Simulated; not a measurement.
Initial-state core-level shifts of the berkelium ion Bk+ when its valence configuration changes from [Rn] 5f9 7s1. Method: scalar-relativistic Kohn-Sham, PBE, spin-polarised, spherical densities, point nucleus; open shells are filled with parallel spins first (spin-orbit coupling, left out, can overturn this in heavy ions); computed with a radial shooting solver on a logarithmic mesh with Libxc functionals. Shifts are changes of the shell-averaged eigenvalues in eV (positive: less bound).

| valence | 1s | 4s | 5s | 5d |
|---|---|---|---|---|
| 5f10 | +4.872 | +5.272 | +5.270 | +5.087 |
| 5f9 6d0.5 7s0.5 | +0.500 | +0.510 | +0.516 | +0.534 |
| 5f8 6d1 7s1 | -4.671 | -5.162 | -5.089 | -4.756 |
| 5f8 7s2 | -6.137 | -6.635 | -6.574 | -6.285 |
| 5f9 7p1 | -1.610 | -1.581 | -1.586 | -1.599 |
| 5f8.5 7s1 7p0.5 | -3.705 | -3.938 | -3.917 | -3.785 |
| 5f9.5 7s0.5 | +2.622 | +2.839 | +2.831 | +2.725 |
| 5f8 6d1.5 7s0.5 | -4.048 | -4.527 | -4.449 | -4.100 |
| 5f7 7s1 7p2 | -15.834 | -16.922 | -16.704 | -15.981 |

Run times: 10 timed runs behind this needed 0.41 to 0.45 s of wall time each (median 0.42 s), on one thread (processor not recorded).
